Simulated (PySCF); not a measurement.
Method used: PySCF, delta-SCF UKS SCAN, pcX-2 on the ionised atom, pcseg-1 elsewhere, spin-free X2C. Geometries: PBE0-D3(BJ)/def2-SVP; isolated species, one conformer each. Values against the vacuum level. Spin–orbit coupling isn't in the SCF: each 2p doublet comes from a relaxed spin-free hole plus a matrix of the shell (mean-field spin–orbit coupling and the ground-state 2p splitting), with 2p3/2 averaged over its two sublevels.

Question: Order these sites by rising Si 1s binding energy.
A. Si1 in `[SiH3:1][CH2:2][SiH2:3][SiH2:4][SiH3:5]`
B. Silicon in `C=CO[SiH2]Cl`
C. Si4 in `[CH3:1][SiH2:2][SiH:3]([SiH3:4])[SiH3:5]`

Answer: C (1846.06 eV), A (1846.43 eV), B (1848.62 eV).

The highest is bonded to O, Cl and 2 H, the lowest to 3 H and Si; the range is 2.56 eV.

Question: Rank by computed Si 2p3/2 binding energy, lowest first.
A. Si2 in `[CH3:1][SiH2:2][SiH:3]([SiH3:4])[SiH3:5]`
B. Si1 in `[SiH3:1][CH2:2][SiH2:3][SiH2:4][SiH3:5]`
C. Silicon in `C=CO[SiH2]Cl`

Answer: A (106.17 eV), B (106.65 eV), C (108.59 eV).

The highest is bonded to O, Cl and 2 H, the lowest to C, 2 H and Si; the range is 2.42 eV.

Run times: 3 timed runs behind this (inputs of 10 to 17 atoms) took 38 s to 3.5 min of wall time each, on one thread of Intel Xeon at 2.5 GHz (where recorded). Some hosts were shared, so the times are rough.
